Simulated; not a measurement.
Relaxations of different proposals for one formula. ZrCl3(OH). Multiplicity 1 throughout.

Method: PBE-D3(BJ)/def2-TZVP with def2 ECPs, restricted.

|  | start | first stationary point | final structure | point group | ΔE (kcal/mol) |
|---|---|---|---|---|---|
| A | square planar, trans Cl/Cl, Cl/O | minimum | same bonds, tetrahedral | C3v | 0.0 |
| B | square pyramidal with the centre at the apex | minimum | same bonds, tetrahedral | C3v | 0.0 |
| C | trigonal monopyramidal, Cl at the apex | minimum | same bonds, tetrahedral | C3v | 0.0 |
| D | square planar, trans Cl/Cl, Cl/O | minimum | same bonds, tetrahedral | C3v | 0.0 |
| E | square pyramidal with the centre at the apex | minimum | same bonds, tetrahedral | C3v | 0.0 |
| F | seesaw, trans Cl/Cl | minimum | same bonds, tetrahedral | C3v | 0.0 |
| G | trigonal monopyramidal, O at the apex | minimum | same bonds, tetrahedral | C3v | 0.0 |
| H | seesaw, trans Cl/O | minimum | same bonds, tetrahedral | C3v | 0.0 |
| I | tetrahedral | minimum | same bonds, tetrahedral | C3v | 0.0 |

ΔE is the electronic energy of the final structure above the lowest one found. Bonds are judged by distance (1.2 times the sum of covalent radii, 1.32 for bridging hydrogen, 1.5 where pieces are held stiffly; atoms across a flat four-ring of two O, N, S or halogen bridges, and doubly bridged s-block atoms, are not joined). These are local relaxations, not a global search.
